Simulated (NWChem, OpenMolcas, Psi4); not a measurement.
## How methods differ on CH6AlNO (SMILES [CH3][Al]([NH2])[OH])

The species is CH6AlNO (10 atoms), meant as a singlet with charge 0. As SMILES, `[CH3][Al]([NH2])[OH]`. The shape is that of a PBE0-D4/def2-TZVP optimisation. This is one conformer, not always the lowest.

```xyz
10

C    -1.2563    1.0594   -0.0799
Al    0.3601   -0.0118   -0.1539
N     0.4975   -1.5534    0.7068
O     1.6658    0.5715   -1.0744
H    -1.6278    1.2769   -1.0853
H    -1.0647    2.0236    0.3999
H    -2.0580    0.5656    0.4747
H    -0.2398   -1.9508    1.2658
H     1.3013   -2.1590    0.7195
H     2.5049    0.1267   -1.1701
```

Each level gives the dipole moment (D). The values are calculated.

```tsv
level	kind	program	value (D)	CPU time
HF/6-31G* (spherical functions)	Hartree–Fock	NWChem	2.17	-
SVWN5/6-31G* (spherical functions)	LDA	OpenMolcas	2.09	-
BLYP/6-31G* (spherical functions)	GGA	OpenMolcas	2.02	-
B3LYP/6-31G* (spherical functions)	global hybrid	NWChem	2.06	-
BHLYP/6-31G* (spherical functions)	global hybrid	Psi4	2.10	9.1 s
PBE0/6-31G* (spherical functions)	global hybrid	OpenMolcas	2.06	-
CAM-B3LYP/6-31G* (spherical functions)	range-separated hybrid	Psi4	2.08	13 s
wB97X/6-31G* (spherical functions)	range-separated hybrid	Psi4	2.07	17 s
```

The values span 2.02 to 2.17 D. Magnitudes only. Times are those of the runs behind each value, whatever else they computed, on shared processors of several kinds: orders of magnitude only.

Hardware used for the timed runs behind this: one thread of various Intel Xeon processors. The hosts were shared with other jobs.
